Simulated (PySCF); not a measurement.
# Magnetic susceptibility: (E)-3-methyl-2-hexene, C$_{7}$H$_{14}$

Molfile (atoms numbered from 1):
```
C7H14
     RDKit          3D

 21 20  0  0  0  0  0  0  0  0999 V2000
   -2.3473   -1.4182    0.3167 C   0  0  0  0  0  0  0  0  0  0  0  0
   -1.1307   -0.9931   -0.4464 C   0  0  0  0  0  0  0  0  0  0  0  0
   -0.5752    0.2105   -0.3617 C   0  0  0  0  0  0  0  0  0  0  0  0
   -1.1338    1.2760    0.5375 C   0  0  0  0  0  0  0  0  0  0  0  0
    0.6560    0.5736   -1.1435 C   0  0  0  0  0  0  0  0  0  0  0  0
    1.8735    0.8080   -0.2407 C   0  0  0  0  0  0  0  0  0  0  0  0
    2.2915   -0.4592    0.4934 C   0  0  0  0  0  0  0  0  0  0  0  0
   -2.2165   -1.2440    1.3844 H   0  0  0  0  0  0  0  0  0  0  0  0
   -3.2216   -0.8492   -0.0034 H   0  0  0  0  0  0  0  0  0  0  0  0
   -2.5527   -2.4737    0.1611 H   0  0  0  0  0  0  0  0  0  0  0  0
   -0.6998   -1.7315   -1.1081 H   0  0  0  0  0  0  0  0  0  0  0  0
   -0.7306    2.2524    0.2813 H   0  0  0  0  0  0  0  0  0  0  0  0
   -2.2188    1.3165    0.4584 H   0  0  0  0  0  0  0  0  0  0  0  0
   -0.8876    1.0660    1.5791 H   0  0  0  0  0  0  0  0  0  0  0  0
    0.8897   -0.2228   -1.8530 H   0  0  0  0  0  0  0  0  0  0  0  0
    0.4611    1.4869   -1.7135 H   0  0  0  0  0  0  0  0  0  0  0  0
    2.7044    1.1611   -0.8561 H   0  0  0  0  0  0  0  0  0  0  0  0
    1.6439    1.5890    0.4865 H   0  0  0  0  0  0  0  0  0  0  0  0
    2.5661   -1.2377   -0.2153 H   0  0  0  0  0  0  0  0  0  0  0  0
    3.1465   -0.2634    1.1372 H   0  0  0  0  0  0  0  0  0  0  0  0
    1.4729   -0.8301    1.1057 H   0  0  0  0  0  0  0  0  0  0  0  0
  1  2  1  0
  2  3  2  0
  3  4  1  0
  3  5  1  0
  5  6  1  0
  6  7  1  0
  1  8  1  0
  1  9  1  0
  1 10  1  0
  2 11  1  0
  4 12  1  0
  4 13  1  0
  4 14  1  0
  5 15  1  0
  5 16  1  0
  6 17  1  0
  6 18  1  0
  7 19  1  0
  7 20  1  0
  7 21  1  0
M  END
```

Theory: GIAO CAM-B3LYP/pcSseg-1 magnetisability, rotational g tensor and spin-rotation constants, non-relativistic, gas phase in PySCF 2.14.0. Geometry: GFN2-xTB.

Question: What are the magnetisability and the molar susceptibility?

Answer: Isotropic -1334 × 10⁻³⁰ J/T², or -80.3 × 10⁻⁶ cm³/mol; principal values -1446, -1312, -1242 × 10⁻³⁰ J/T², anisotropy 179 × 10⁻³⁰ J/T² (root of half the summed squared differences of the principal values). The susceptibility is in cgs units.

Question: Split it along the inertial axes a, b, c into diamagnetic and paramagnetic parts about the centre of mass, with the quadrupole moment.

Answer: 
| axis | χ (10⁻⁶ cm³/mol) | diamagnetic (10⁻⁶ cm³/mol) | paramagnetic (10⁻⁶ cm³/mol) | summed x² of all electrons (Å²) | quadrupole Θ (D Å) |
| --- | --- | --- | --- | --- | --- |
| a | -79.6 | -436.4 | 356.8 | 182.8 | +0.52 |
| b | -78.9 | -940.4 | 861.5 | 64.0 | +0.34 |
| c | -82.4 | -1047.3 | 964.9 | 38.8 | -0.85 |

Anisotropies 2χaa − χbb − χcc = +2.1 and 2χbb − χaa − χcc = +4.3 × 10⁻⁶ cm³/mol. Θ is traceless in Buckingham's convention.

Question: And the rotational g tensor?

Answer: 
| axis | rotational constant (GHz) | g | nuclear part | electronic part |
| --- | --- | --- | --- | --- |
| a | 4.0345 | -0.0079 | 0.6684 | -0.6763 |
| b | 1.5419 | -0.0035 | 0.6206 | -0.6240 |
| c | 1.3695 | -0.0003 | 0.6205 | -0.6208 |

Asymmetric top; isotopes 12C, 1H; no vibrational averaging.

Timing: the PySCF run behind this (21 atoms in its input) needed 42 s (wall time) on one thread of Arm Neoverse V2, with a peak memory of 1 GiB. The host was shared, so the time is rough.
